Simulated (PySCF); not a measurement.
## Two-component Hartree-Fock for Es⁸⁸⁺ (einsteinium, charge +88)

Start: [Ne] 3s1; 3s1/2 filled at m_j = +1/2. Calculated with PySCF 2.14 in an uncontracted even-tempered set (17 s from 40 bohr⁻², ratio 2.4; 15 p from 52 bohr⁻², ratio 2.4; 4 d from 160 bohr⁻², ratio 2.6; 4 f from 240 bohr⁻², ratio 2.6): generalised Hartree-Fock with the X2C-1e Hamiltonian and a Gaussian nucleus; one run each with spin-orbit coupling (SO) switched off, then screened by Boettger's factors.

```csv
spinor shell,electrons,"ε, spin-free (eV)","ε, screened SO (eV)",weight of nominal j (screened SO),"rms radius, screened SO (bohr)"
1s1/2,2,-148891.4,-148796.9,1.000,0.0136
2s1/2,2,-35986.1,-35962.1,1.000,0.0544
2p1/2,2,-30884.9,-35168.2,1.000,0.0452
2p3/2,4,-30884.9,-29471.0,1.000,0.0552
3s1/2,1,-14682.4,-14678.0,1.000,0.132
```

```tsv
quantity	spin-free	screened SO
E (hartree)	-22041.43943	-22151.83379
M_J	1/2	1/2
⟨J²⟩	0.750	0.750
⟨L²⟩	0.000	0.140
⟨S²⟩	0.750	0.890
```

Each row is a mean over spinors that exchange with the open shell spreads, by up to 32.662 eV (1s1/2).

Breit and QED terms are absent; they matter most for the inner s and p1/2 levels.

Densities and radii are taken from the X2C orbitals without a picture-change correction, which distorts them close to the nucleus.

Without spin-orbit coupling the j labels of p, d and f shells carry no meaning; the spin-free column gives the mean over the occupied spinors of each nl shell.
